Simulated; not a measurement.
A set of 12 reactions (ligand exchange), with CCSD(T)/CBS values in kJ/mol:

```tsv
reaction	ΔE
`[SiH3]C#C[SiH2]Cl` + `N[SiH](O)O` → `O[SiH](O)N[SiH2]Cl` + `C#C[SiH3]`	-36.7
`[AlH2][SiH3]` + `N[SiH3]` → `[AlH2][NH][SiH3]` + SiH₄	-109.1
`CB(C)N[SiH3]` + `OC(F)(F)F` → `FC(F)(F)O[SiH3]` + `CB(C)N`	-44.7
`O[AsH][GeH3]` + `CSS` → `CS[S][GeH3]` + `O[AsH2]`	-15.8
`C#C[SiH2][AlH][SiH3]` + `[SiH3]S` → `[SiH3][AlH][S][SiH3]` + `C#C[SiH3]`	-113.2
`F/C=[CH]/[GeH3]` + `OC(O)=S` → `OC(=S)[O][GeH3]` + `C=CF`	-38.8
`C[B]([GaH2])CO` + HI → `[GaH2][I]` + `CBCO`	-136.3
`B[SiH2]C` + `CCNC(C)(C)C` → `BN(CC)C(C)(C)C` + `C[SiH3]`	-180.4
`BC(N)=[Se]` + `COC(O)S` → `BSC(O)OC` + `NC=[Se]`	-52.0
`N[CH]([SiH3])[GeH3]` + `CN[SiH2]O` → `C[N]([GeH3])[SiH2]O` + `NC[SiH3]`	-21.2
`BNB` + `BNCC` → `BN(B)CC` + `BN`	2.0
`C=[N][SbH][SiH2]O` + `C[SiH](N)O` → `C[SiH](O)N[SiH2]O` + `C=[N][SbH2]`	-59.0
```

Calculated with an electronic-structure code (gas phase, PBE0-D4/def2-TZVP geometries, no zero-point term in ΔE). CCSD(T)/CBS adds triple-zeta CCSD(T) − MP2 to the extrapolated MP2 energy (def2 sets, frozen cores). This one scheme is used for every species. Functionals use def2-TZVPP. B3LYP here is the variant with VWN-RPA as its local correlation; programs differ in this. Elements past krypton have def2 core potentials. For As, Ga, Ge, I, Sb, Se outer-core shells are correlated without core-valence functions, which leaves a few kJ/mol of doubt a bond. Scalar relativity is left out up to krypton. Each species was taken in one conformer, which may not be the lowest. Close contacts that the SMILES don't draw, and that count in the energies: O···Ga 2.33 Å in `C[B]([GaH2])CO`; Se···B 2.27 Å in `BC(N)=[Se]`.

(1) Give the mean, mean absolute and largest difference (level minus CCSD(T)/CBS, kJ/mol) for: ωB97X-V, ωB97M-V, B2PLYP, PBE, PBE0, B3LYP, MP2/def2-TZVPP, SCS-MP2/def2-TZVPP, CCSD/def2-TZVPP, CCSD(T)/def2-TZVPP, HF/def2-QZVPP, SCS-MP2/def2-QZVPP, HF/CBS(def2), CCSD/CBS(def2). (An estimate is asked.)

The largest T1 diagnostic in the set is 0.018, for `BC(N)=[Se]` (customary mark 0.02).

CCSD(T)/CBS is a level of theory with its own doubt, and the functionals carry their triple-zeta basis error, so these figures describe this set and don't rank the functionals.

## Answers

(1) The program gave:
```json
{"level": "ωB97X-V", "mean": "0.1", "mean absolute": "2.7", "largest": "6.5"}
{"level": "ωB97M-V", "mean": "-0.6", "mean absolute": "2.6", "largest": "-7.2"}
{"level": "B2PLYP", "mean": "-1.7", "mean absolute": "3.8", "largest": "-8.5"}
{"level": "PBE", "mean": "10.0", "mean absolute": "10.0", "largest": "31.1"}
{"level": "PBE0", "mean": "7.3", "mean absolute": "8.3", "largest": "21.9"}
{"level": "B3LYP", "mean": "0.8", "mean absolute": "5.1", "largest": "-11.3"}
{"level": "MP2/def2-TZVPP", "mean": "-3.2", "mean absolute": "4.1", "largest": "-11.2"}
{"level": "SCS-MP2/def2-TZVPP", "mean": "-4.5", "mean absolute": "5.0", "largest": "-11.0"}
{"level": "CCSD/def2-TZVPP", "mean": "-1.0", "mean absolute": "2.5", "largest": "-9.3"}
{"level": "CCSD(T)/def2-TZVPP", "mean": "-0.4", "mean absolute": "2.3", "largest": "-7.5"}
{"level": "HF/def2-QZVPP", "mean": "-10.2", "mean absolute": "15.5", "largest": "-39.5"}
{"level": "SCS-MP2/def2-QZVPP", "mean": "-4.7", "mean absolute": "5.1", "largest": "-13.0"}
{"level": "HF/CBS(def2)", "mean": "-10.3", "mean absolute": "15.6", "largest": "-39.4"}
{"level": "CCSD/CBS(def2)", "mean": "-0.6", "mean absolute": "2.1", "largest": "-7.5"}
```

Wall-clock times of runs on species here (2 to 24 atoms): PBE0-D4/def2-TZVPP single point (47 runs), 0.35 to 7 s each on 2 to 4 threads, plus one NVIDIA H100 GPU for 7 of the runs; wB97X-V/def2-TZVPP single point (47 runs), 0.9 to 15 s each on 2 to 4 threads, plus one NVIDIA H100 GPU for 7 of the runs; wB97M-V/def2-TZVPP single point (47 runs), 1.2 to 20 s each on 2 to 4 threads, plus one NVIDIA H100 GPU for 7 of the runs; CCSD(T)/def2-QZVPP single point (7 runs), 2.6 to 49 s each on 2 to 4 threads, plus one NVIDIA H100 GPU for 3 of the runs; PBE0-D4/def2-TZVP relaxation (47 runs), 2 s to 3.1 min each on 2 to 4 threads, plus one NVIDIA H100 GPU for 7 of the runs; PBE0-D4/def2-TZVP vibrational analysis (36 runs), 3.6 s to 5.9 min each on 2 to 4 threads, plus one NVIDIA H100 GPU for one of the runs. They ran on various AMD EPYC, Arm Neoverse and Intel Xeon processors (where recorded). Some hosts and some GPUs were shared, so the times are rough. The program was a development build.
